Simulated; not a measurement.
Results of a calculation; reference values are marked as such.
Question: Ra3.25+, configuration [Hg] 6p(up 2.75, down 2) (fractional occupations, a model configuration). Level of theory: scalar-relativistic Kohn-Sham, SCAN, spin-polarised, spherical densities, finite nucleus; meta-GGA in the generalised Kohn-Sham scheme; Fermi nuclear charge, rms radius 5.7211 fm (a radial shooting solver on a logarithmic mesh with Libxc functionals). Some entries of the table are withheld. Estimate them.

orbital  occ.  eigenvalue (hartree)  <r> (bohr)  <1/r> (bohr^-1)
1s up       1             -3831.683     0.01456            113.5
1s down     1             -3831.682     0.01456            113.5
2s up       1             -706.2961     0.06118            26.75
2s down     1             -706.2955     0.06118            26.75
2p up       3             -595.3809     0.05639            22.83
2p down     3             -595.3800     0.05639            22.83
3s up       1             -176.5309      0.1577            9.895
3s down     1             -176.5302      0.1577            9.895
3p up       3             -145.2229      0.1610            8.779
3p down     3             -145.2221      0.1610            8.779
3d up       5             -116.0539      0.1464            8.176
3d down     5             -116.0530      0.1464            8.176
4s up       1             -44.36837      0.3437            4.292
4s down     1             -44.36743      0.3437            4.292
4p up       3             -34.08131      0.3683            3.819
4p down     3             -34.08047      0.3683            3.819
4d up       5             -23.02979      0.3841            3.445
4d down     5             -23.02860      0.3841            3.445
4f up       7             -11.13125      0.3877            3.086
4f down     7             -11.12958      0.3877            3.086
5s up       1             -10.05572      0.7327            1.884
5s down     1             -10.05519      0.7330            1.883
5p down     3              -6.99013         (1)            1.632
5p up       3              -6.98968         (2)            1.632
5d up       5              -3.59452      0.9932            1.326
5d down     5              -3.59160      0.9913            1.328
6s up       1              -2.29049       1.653           0.7874
6s down     1              -2.25695       1.649           0.7907
6p up    2.75              -1.56395       1.972           0.6488
6p down     2              -1.53188       1.978           0.6468

Answer: 
(1) 5p down <r> (bohr): 0.8249
(2) 5p up <r> (bohr): 0.8250

Cost: the run behind this took 0.48 s on one thread (processor not recorded).
